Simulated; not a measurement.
A set of 12 reactions (group exchange), with CCSD(T)/CBS values in kJ/mol:

```tsv
reaction	ΔE
`O=C[O][SnH3]` + `C[SiH2]F` → `C[SiH](F)[SnH3]` + `O=CO`	32.6
`[CH3][Sn]([SH])([Cl])[Cl]` + `CC(C)C` → `[CH3][Sn]([CH3])([Cl])[Cl]` + `CC(C)S`	71.1
`[CH3][Ga]([F])[SeH]` + `N[SiH2][SiH3]` → `N[SiH]([SiH3])[SeH]` + `[CH3][GaH][F]`	40.0
`CC(=O)CC(=O)C(C)C` + CH₄ → `CC(=O)C(C)C` + `CC(C)=O`	10.5
`CC(=O)[SeH]` + `CC[SiH3]` → `[SiH3]CC[SeH]` + `CC=O`	37.4
`C[C@H]1[AlH][Si@@H]1C` + `C[SiH2][SiH2]F` → `C[SiH](C)[SiH2]F` + `C[SiH]1[CH2][AlH]1`	-53.3
`OB[NH][AlH2]` + `C[O][GeH3]` → `C[O][GeH2][AlH2]` + `NBO`	67.5
`[CH3][Sc]([CH3])[CH3]` + `C=C(F)CS` → `[CH3][Sc]([CH3])[F]` + `C=C(C)CS`	-292.7
`B[SiH](C)N=C` + `OB[SiH3]` → `B[SiH](C)B[SiH3]` + `C=NO`	352.7
`N#C[Si](F)(F)Cl` + `CCCC` → `C[Si](F)(F)Cl` + `CCCC#N`	-32.7
`B[Se]C=C` + `C[SiH2]C=N` → `B[Se][SiH2]C` + `C=CC=N`	-95.5
`BNC(=C)C` + `[CH3][AlH2]` → `C=[C](C)[AlH][CH3]` + `BN`	-39.5
```

Computed with an electronic-structure code on PBE0-D4/def2-TZVP structures; ΔE is electronic, products minus reactants. CCSD(T)/CBS adds triple-zeta CCSD(T) − MP2 to the extrapolated MP2 energy (def2 sets, frozen cores). This one scheme is used for every species. Functionals use def2-TZVPP. B3LYP here is the variant with VWN-RPA as its local correlation; programs differ in this. Elements past krypton have def2 core potentials. For Ga, Ge, Sc, Se, Sn outer-core shells are correlated without core-valence functions, which leaves a few kJ/mol of doubt a bond. Scalar relativity is left out up to krypton. Each species was taken in one conformer, which may not be the lowest.

Q: Give the mean, mean absolute and largest difference (level minus CCSD(T)/CBS, kJ/mol) for: PBE-D4, r2SCAN-D4, ωB97X-V, ωB97M-V, B2PLYP, PBE0, B3LYP, MP2/def2-TZVPP, SCS-MP2/def2-TZVPP, CCSD/def2-TZVPP, CCSD(T)/def2-TZVPP, HF/def2-QZVPP, MP2/CBS(def2), CCSD/CBS(def2). (Estimate.)

A: the program gave:
| level | mean | mean absolute | largest |
| --- | --- | --- | --- |
| PBE-D4 | -3.4 | 10.8 | -39.8 |
| r2SCAN-D4 | 0.2 | 6.2 | -19.2 |
| ωB97X-V | -0.7 | 2.5 | -8.8 |
| ωB97M-V | -0.1 | 2.2 | -5.9 |
| B2PLYP | 1.8 | 2.9 | 6.6 |
| PBE0 | -3.0 | 7.6 | -18.8 |
| B3LYP | 1.0 | 4.9 | 8.1 |
| MP2/def2-TZVPP | 1.7 | 4.8 | 19.0 |
| SCS-MP2/def2-TZVPP | 2.8 | 5.1 | 16.6 |
| CCSD/def2-TZVPP | 0.5 | 2.4 | 4.7 |
| CCSD(T)/def2-TZVPP | 0.7 | 2.1 | -4.7 |
| HF/def2-QZVPP | 4.1 | 9.4 | 38.1 |
| MP2/CBS(def2) | 1.0 | 4.6 | 20.8 |
| CCSD/CBS(def2) | -0.2 | 1.7 | 6.2 |

The largest T1 diagnostic in the set is 0.017, for `O=C[O][SnH3]` (customary mark 0.02).

CCSD(T)/CBS is a level of theory with its own doubt, and the functionals carry their triple-zeta basis error, so these figures describe this set and don't rank the functionals.

Wall times of runs on species here (5 to 21 atoms): PBE-D4/def2-TZVPP single point (48 runs), 0.3 to 10 s each on 2 to 4 threads, plus one NVIDIA H100 GPU for 3 of the runs; wB97X-V/def2-TZVPP single point (48 runs), 0.75 to 18 s each on 2 to 4 threads, plus one NVIDIA H100 GPU for 3 of the runs; MP2/def2-QZVPP single point (40 runs), 3.5 to 56 s each on 2 to 4 threads, plus one NVIDIA H100 GPU for 5 of the runs; PBE0-D4/def2-TZVP vibrational analysis (35 runs), 1.7 s to 6.3 min each on 2 to 4 threads, plus one NVIDIA H100 GPU for 2 of the runs. They ran on various AMD EPYC, Arm Neoverse and Intel Xeon processors (where recorded). Some hosts and some GPUs were shared, and the program was a development build.
